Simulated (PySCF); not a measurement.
Ga(H)(Me)2(OH2) (C2H9GaO), SMILES O.[CH3][GaH][CH3] (of its parts, which are bonded in the computed structure), neutral, multiplicity 1. Atoms are numbered in the order given.

```xyz
13

Ga    -0.2348     0.2285     0.2373
H     -1.2593    -0.0281     1.4316
C      1.6782     0.5737     0.7117
H      2.0171    -0.0138     1.5819
H      1.8131     1.6370     0.9745
H      2.3545     0.3679    -0.1358
C     -0.9236     0.8186    -1.5317
H     -1.1899     1.8889    -1.4978
H     -1.8292     0.2635    -1.8241
H     -0.1656     0.6898    -2.3212
O      0.0658    -1.9531    -0.1508
H     -0.4948    -2.4454     0.4672
H      0.9773    -2.1737     0.0935
```

Geometry: B3LYP-D3(BJ)/def2-SVP. The structure was generated by enumeration; whether it is a known compound was not checked.

Method: r2SCAN/def2-TZVP in PySCF.

Atomic charges (e):

| atom | meta-Löwdin | IAO |
|---|---|---|
| Ga1 | 0.44 | 0.64 |
| H2 | -0.13 | -0.18 |
| C3 | -0.60 | -0.75 |
| H4 | 0.11 | 0.14 |
| H5 | 0.13 | 0.15 |
| H6 | 0.11 | 0.14 |
| C7 | -0.58 | -0.75 |
| H8 | 0.12 | 0.15 |
| H9 | 0.12 | 0.15 |
| H10 | 0.11 | 0.14 |
| O11 | -0.57 | -0.60 |
| H12 | 0.37 | 0.39 |
| H13 | 0.37 | 0.39 |
